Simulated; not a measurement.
Sc4+, configuration [Ne] 3s2 3p5. Calculated with a radial shooting solver on a logarithmic mesh with Libxc functionals: Dirac Kohn-Sham, exchange-only B88, spin-unpolarised, spherical densities, finite nucleus; open shells fill j = l - 1/2 first; Fermi nuclear charge, rms radius 3.5459 fm.

Unscreened Slater integrals over Kohn-Sham orbitals (eV). Large and small components are both included. Empty in this configuration: 3d3/2.

\begin{tabular}{lr}
integral & value \\ \hline
F0(3p3/2,3p3/2) & 22.446 \\
F2(3p3/2,3p3/2) & 11.369 \\
F0(3p3/2,3p1/2) & 22.510 \\
G2(3p3/2,3p1/2) & 11.395 \\
F0(3p3/2,3s1/2) & 23.044 \\
G1(3p3/2,3s1/2) & 15.381 \\
F0(3p3/2,2p3/2) & 30.350 \\
F2(3p3/2,2p3/2) & 6.0251 \\
G0(3p3/2,2p3/2) & 2.4079 \\
G2(3p3/2,2p3/2) & 2.4890 \\
F0(3p3/2,3d3/2) & 21.231 \\
F2(3p3/2,3d3/2) & 10.384 \\
G1(3p3/2,3d3/2) & 12.861 \\
G3(3p3/2,3d3/2) & 7.9080 \\
F0(3p1/2,3p1/2) & 22.575 \\
F0(3p1/2,3s1/2) & 23.114 \\
G1(3p1/2,3s1/2) & 15.425 \\
F0(3p1/2,2p3/2) & 30.509 \\
G2(3p1/2,2p3/2) & 2.4907 \\
F0(3p1/2,3d3/2) & 21.288 \\
G1(3p1/2,3d3/2) & 12.909 \\
F0(3s1/2,3s1/2) & 23.705 \\
F0(3s1/2,2p3/2) & 31.410 \\
G1(3s1/2,2p3/2) & 2.6187 \\
F0(3s1/2,3d3/2) & 21.779 \\
G2(3s1/2,3d3/2) & 9.9442 \\
F0(2p3/2,2p3/2) & 80.786 \\
F2(2p3/2,2p3/2) & 37.831 \\
F0(2p3/2,3d3/2) & 27.401 \\
F2(2p3/2,3d3/2) & 5.1315 \\
G1(2p3/2,3d3/2) & 3.6539 \\
G3(2p3/2,3d3/2) & 2.0685 \\
F0(3d3/2,3d3/2) & 20.269 \\
F2(3d3/2,3d3/2) & 9.8231 \\
\end{tabular}

Timing: the run behind this needed 0.11 s on one thread (processor not recorded).
